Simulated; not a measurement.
C$_{2}$H$_{4}$AlCl (`C=[CH][AlH][Cl]`), relaxed with RKS PBE0-D4/def2-TZVP from a PBE-D4/def2-SVP geometry. The force threshold is 0.005 eV/Å; the program also tests the step.

Total charge 0; spin multiplicity 1.

Start:

```xyz
8

C    -0.586    1.130   -0.621
C    -0.674   -0.176   -0.277
Al    0.747   -1.090    0.687
Cl    2.471    0.065    1.150
H     0.308    1.732   -0.373
H    -1.390    1.662   -1.165
H    -1.601   -0.715   -0.558
H     0.725   -2.608    1.158
```

(1) How much energy does the relaxation release, and in how many steps? (An estimate is asked.)

(2) Which bonds change most? (An estimate is asked.)

(3) Give the relaxed structure. (Best estimate.)

Answers

(1) The calculation gave: 3.43 kJ/mol, in 5 steps, 1 of them rejected.

(2) The calculation gave: Al3–Cl4 from 2.126 to 2.104 Å; C1–C2 from 1.354 to 1.335 Å; C1–H6 from 1.107 to 1.088 Å; C1–H5 from 1.105 to 1.087 Å.

(3) The program gave:
```xyz
8

C    -0.577    1.113   -0.615
C    -0.676   -0.174   -0.271
Al    0.739   -1.075    0.681
Cl    2.443    0.070    1.143
H     0.303    1.704   -0.373
H    -1.365    1.639   -1.151
H    -1.593   -0.693   -0.552
H     0.726   -2.583    1.139
```

Wall times of runs on this molecule (8 atoms): PBE0-D4/def2-SVP single point, 1.5 s; PBE0-D4/def2-TZVP relaxation, 25 s; PBE0-D4/def2-TZVP vibrational analysis, 2.1 min. They ran on 2 threads (processor not recorded). The program was a development build.
